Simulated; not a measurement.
Task: The mean radii <r> (bohr) of the occupied orbitals of an atom or ion are listed with their occupations. Method: scalar-relativistic Kohn-Sham, LDA (Slater exchange, VWN5 correlation), spin-polarised, spherical densities, finite nucleus; Fermi nuclear charge, rms radius of each element as measured or else 0.836 A^(1/3) + 0.57 fm; computed with a radial shooting solver on a logarithmic mesh with Libxc functionals.

orbital  occ.      <r>
1s down     1  0.01221
1s up       1  0.01221
2s up       1  0.05118
2s down     1  0.05118
2p up       3  0.04874
2p down     3  0.04874
3s up       1   0.1323
3s down     1   0.1323
3p up       3   0.1382
3p down     3   0.1382
3d up       5   0.1262
3d down     5   0.1262
4s up       1   0.2843
4s down     1   0.2843
4p up       3   0.3095
4p down     3   0.3095
4d up       5   0.3199
4d down     5   0.3199
4f up       7   0.3101
4f down     7   0.3101
5s up       1   0.5778
5s down     1   0.5773
5p up       3   0.6550
5p down     3   0.6544
5d up       5   0.7583
5d down     5   0.7577
6s up       1    1.274
6s down     1    1.279
6p up       3    1.614
6p down     3    1.628
5f up       7    1.136
5f down     4    1.154

Name the element and its charge. Open shells, if any, are filled with parallel spins first.

Result: Z = 99, einsteinium, charge +2: Es2+ in [Rn] 5f11. The 1s radius gives Z: for a bare nucleus <r> = (2 gamma + 1)/(2Z) with gamma = sqrt(1 - (Z/c)^2), 0.01203 bohr for Z = 99, and screening makes it slightly larger (0.01221 here). The occupations add up to 97, and the charge is Z minus that.

Time and hardware: the run behind this needed 0.4 s of wall time on one thread (processor not recorded).
